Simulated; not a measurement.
Calibrating wB97X-V/def2-TZVPP on molecular compounds of S

The vertical ionisation energy (cation less neutral) in eV of 8 molecular compounds of S: x at wB97X-V/def2-TZVPP, y at CCSD(T)/def2-TZVPP. Shapes, held fixed at every level: PBE0-D4/def2-TZVP. Flexible molecules stand in one conformer, not always the lowest. Programs: an electronic-structure code.

| molecule | x (eV) | y (eV) |
| --- | --- | --- |
| C5H12S (ethyl isopropyl sulfide) | 8.33 | 8.32 |
| C5H12S (tert-butyl methyl sulfide) | 8.37 | 8.36 |
| C5H10S (allyl ethyl sulfide) | 8.49 | 8.47 |
| C2H6S (dimethyl sulfide) | 8.66 | 8.64 |
| C5H13AlS (SMILES CC(C)[S][Al]([CH3])[CH3]) | 8.83 | ? |
| CH4S2 (methyl hydrodisulfide) | 9.27 | 9.21 |
| C2F6S (bis(trifluoromethyl) sulfide) | 11.24 | 11.20 |
| Si2SF6 (SMILES F[Si](F)(F)S[Si](F)(F)F) | 11.59 | 11.54 |

Question: Fit y = c + s·x to the known rows and predict y for C5H13AlS.

Answer: 
1. Means of the 7 rows: x = 9.4214, y = 9.391.
2. Σ(Δx)² = 11.777, Σ(Δx·Δy) = 11.66, so the slope is 11.66/11.777 = 0.99007.
3. Intercept: 9.391 − (0.99007) × 9.4214 = 0.063. The largest residual of the fit is 0.032.
4. C5H13AlS: 0.063 + 0.99007 × 8.83 = 8.81 eV.

CCSD(T)/def2-TZVPP gives 8.83 eV, so the prediction is off by -0.02 eV, within the largest residual. Uncorrected, wB97X-V/def2-TZVPP misses C5H13AlS by 0.00 eV, and the other rows by 0.03 on average. The line makes this one worse. Left out in turn, the other rows are missed by 0.01 eV on average, so much of the error is systematic among these molecules. Cations run unrestricted.

Time and hardware: 16 timed runs behind this (inputs of 7 to 20 atoms) took 2.5 to 27 s of wall time each (median 11 s), on 2 to 3 threads of AMD EPYC 7R13 (where recorded), plus one NVIDIA H100 GPU for 12 of the runs. Some hosts and some GPUs were shared with other jobs. The program was a development build.
